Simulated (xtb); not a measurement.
xtb input (GFN2-xTB):

```bash
xtb mol.xyz --gfn 2 --ohess tight --chrg 0 --uhf 1
```
mol.xyz:
```
10

N     -2.23242880    -0.81705428    -0.03006109
C     -0.99004544    -0.50219061    -0.01327915
C      0.20425377    -1.30784162     0.13100178
C      1.35489086    -0.60903760     0.09963197
S      1.07296311     1.12347371    -0.05987292
C     -0.57675214     0.86997446    -0.14041987
H     -2.35380021    -1.83229428     0.11812300
H      0.13291938    -2.39778796     0.26974017
H      2.39234019    -0.97806793     0.18766768
H     -1.33496036     1.71993394    -0.26304065
```

Output:

```
           -------------------------------------------------
          |                Calculation Setup                |
           -------------------------------------------------

           -------------------------------------------------
          |                 G F N 2 - x T B                 |
           -------------------------------------------------

        Reference                      10.1021/acs.jctc.8b01176
      * Hamiltonian:
        H0-scaling (s, p, d)           1.850000    2.230000    2.230000
        zeta-weighting                 0.500000
      * Dispersion:
        s8                             2.700000
        a1                             0.520000
        a2                             5.000000
        s9                             5.000000
      * Repulsion:
        kExp                           1.500000    1.000000
        rExp                           1.000000
      * Coulomb:
        alpha                          2.000000
        third order                    shell-resolved
        anisotropic                    true
        a3                             3.000000
        a5                             4.000000
        cn-shift                       1.200000
        cn-exp                         4.000000
        max-rad                        5.000000

          ...................................................
          :                      SETUP                      :
          :.................................................:
          :  # basis functions                  34          :
          :  # atomic orbitals                  33          :
          :  # shells                           17          :
          :  # electrons                        31          :
          :  max. iterations                   250          :
          :  Hamiltonian                  GFN2-xTB          :
          :  restarted?                      false          :
          :  GBSA solvation                  false          :
          :  PC potential                    false          :
          :  electronic temp.          300.0000000     K    :
          :  accuracy                    1.0000000          :
          :  -> integral cutoff          0.2500000E+02      :
          :  -> integral neglect         0.1000000E-07      :
          :  -> SCF convergence          0.1000000E-05 Eh   :
          :  -> wf. convergence          0.1000000E-03 e    :
          :  Broyden damping             0.4000000          :
          :  net charge                          0          :
          :  unpaired electrons                  1          :
          ...................................................

 iter      E             dE          RMSdq      gap      omega  full diag
   1    -16.8792627 -0.168793E+02  0.455E+00    2.41       0.0  T
   2    -16.8873655 -0.810284E-02  0.292E+00    2.44       1.0  T
   3    -16.8775556  0.980997E-02  0.179E+00    2.59       1.0  T
   4    -16.8952088 -0.176533E-01  0.436E-01    2.43       1.0  T
   5    -16.8959133 -0.704492E-03  0.188E-01    2.52       1.0  T
   6    -16.8960236 -0.110297E-03  0.483E-02    2.49       1.0  T
[...]

     #   Z          #   Z                                           value/Å
     1   7 N        2   6 C                                       1.2983806
     3   6 C        4   6 C                                       1.3395120
     4   6 C        5  16 S                                       1.7468631 (max)
     2   6 C        6   6 C                                       1.4139338
     5  16 S        6   6 C                                       1.6914060
     3   6 C        8   1 H                                       1.0762151
     4   6 C        9   1 H                                       1.0726494
     6   6 C       10   1 H                                       1.0706362 (min)

 * 4 distinct bonds (by element types)

   Z      Z             #   av. dist./Å        max./Å        min./Å
   1 H    6 C           3     1.0731669     1.0762151     1.0706362
   6 C    6 C           2     1.3767229     1.4139338     1.3395120
   6 C    7 N           1     1.2983806     1.2983806     1.2983806
   6 C   16 S           2     1.7191346     1.7468631     1.6914060

           -------------------------------------------------
          |               Frequency Printout                |
           -------------------------------------------------
 projected vibrational frequencies (cm⁻¹)
eigval :       -0.00    -0.00     0.00     0.00     0.00     0.00
eigval :      205.31   361.87   379.14   533.41   589.65   627.12
eigval :      640.48   689.59   774.74   786.56   832.28   896.24
eigval :      945.43  1061.11  1083.11  1171.76  1225.96  1333.43
eigval :     1505.08  1552.31  3120.57  3151.91  3179.84  3354.34
 reduced masses (amu)
   1: 13.78   2: 14.54   3: 18.12   4: 19.49   5: 20.05   6: 17.47   7: 13.38   8: 12.56
   9: 11.89  10: 21.02  11:  7.13  12:  4.88  13: 14.44  14:  3.22  15:  4.01  16: 14.40
  17:  3.57  18: 13.54  19:  7.37  20:  2.92  21:  2.94  22:  6.17  23:  6.40  24: 10.21
  25: 11.94  26: 11.57  27:  1.83  28:  1.91  29:  1.85  30:  1.86
 IR intensities (km·mol⁻¹)
   1:  0.08   2:  0.18   3:  0.03   4:  1.03   5:  1.13   6:  1.56   7:  1.14   8:  6.26
   9: 10.31  10:  1.46  11: 13.45  12: 46.50  13:  1.86  14:  4.22  15: 44.43  16:  4.61
  17:  6.89  18: 17.42  19:  1.60  20: 17.61  21: 39.61  22: 11.80  23: 23.13  24: 55.81
  25: 51.00  26: 19.03  27:  9.85  28:  5.86  29:  0.98  30: 16.65
 Raman intensities (Ä⁴*amu⁻¹)
   1:  0.00   2:  0.00   3:  0.00   4:  0.00   5:  0.00   6:  0.00   7:  0.00   8:  0.00
   9:  0.00  10:  0.00  11:  0.00  12:  0.00  13:  0.00  14:  0.00  15:  0.00  16:  0.00
  17:  0.00  18:  0.00  19:  0.00  20:  0.00  21:  0.00  22:  0.00  23:  0.00  24:  0.00
  25:  0.00  26:  0.00  27:  0.00  28:  0.00  29:  0.00  30:  0.00
 output can be read by thermo (or use thermo option).
 writing <g98.out> molden fake output.
 recommended (thermochemical) frequency scaling factor: 1.0
           -------------------------------------------------
          |             Thermodynamic Functions             |
           -------------------------------------------------

cs  symmetry found (for desy threshold:  0.10E+00) used in thermo

          ...................................................
          :                      SETUP                      :
          :.................................................:
          :  # frequencies                          24      :
          :  # imaginary freq.                       0      :
          :  linear?                             false      :
          :  only rotor calc.                    false      :
Note: The following floating-point exceptions are signalling: IEEE_UNDERFLOW_FLAG IEEE_DENORMAL
normal termination of xtb
          :  symmetry                               cs      :
          :  rotational number                       1      :
          :  scaling factor                  1.0000000      :
          :  rotor cutoff                   50.0000000 cm⁻¹ :
          :  imag. cutoff                  -20.0000000 cm⁻¹ :
          :.................................................:

    mode    ω/cm⁻¹     T·S(HO)/kcal·mol⁻¹    T·S(FR)/kcal·mol⁻¹   T·S(vib)
   ------------------------------------------------------------------------
       1    205.31    -0.62165 ( 99.65%)    -0.63797 (  0.35%)    -0.62171
   ------------------------------------------------------------------------

   temp. (K)  partition function   enthalpy   heat capacity  entropy
                                   cal/mol     cal/K/mol   cal/K/mol   J/K/mol
 298.15  VIB   3.36                 1534.390     14.099      7.555
         ROT  0.141E+06              888.752      2.981     26.550
         INT  0.475E+06             2423.142     17.080     34.105
         TR   0.941E+27             1481.254      4.968     39.644
         TOT                        3904.3964    22.0479    73.7491   308.5664

       T/K    H(0)-H(T)+PV         H(T)/Eh          T*S/Eh         G(T)/Eh
   ------------------------------------------------------------------------
    298.15    0.622205E-02    0.745698E-01    0.350406E-01    0.395292E-01
   ------------------------------------------------------------------------

         :::::::::::::::::::::::::::::::::::::::::::::::::::::
         ::                  THERMODYNAMIC                  ::
         :::::::::::::::::::::::::::::::::::::::::::::::::::::
         :: total free energy         -16.644015191994 Eh   ::
         ::.................................................::
         :: total energy              -16.683544438363 Eh   ::
         :: zero point energy           0.068347787633 Eh   ::
         :: G(RRHO) w/o ZPVE           -0.028818541264 Eh   ::
         :: G(RRHO) contrib.            0.039529246369 Eh   ::
         :::::::::::::::::::::::::::::::::::::::::::::::::::::

optimized geometry written to: xtbopt.xyz

           -------------------------------------------------
          | TOTAL ENERGY              -16.683544438363 Eh   |
          | TOTAL ENTHALPY            -16.608974599027 Eh   |
          | TOTAL FREE ENERGY         -16.644015191994 Eh   |
          | GRADIENT NORM               0.000146760997 Eh/α |
          | HOMO-LUMO GAP               2.615043584628 eV   |
           -------------------------------------------------

------------------------------------------------------------------------
------------------------------------------------------------------------
 total:
 SCF:
 ANC optimizer:
 analytical hessian:
```
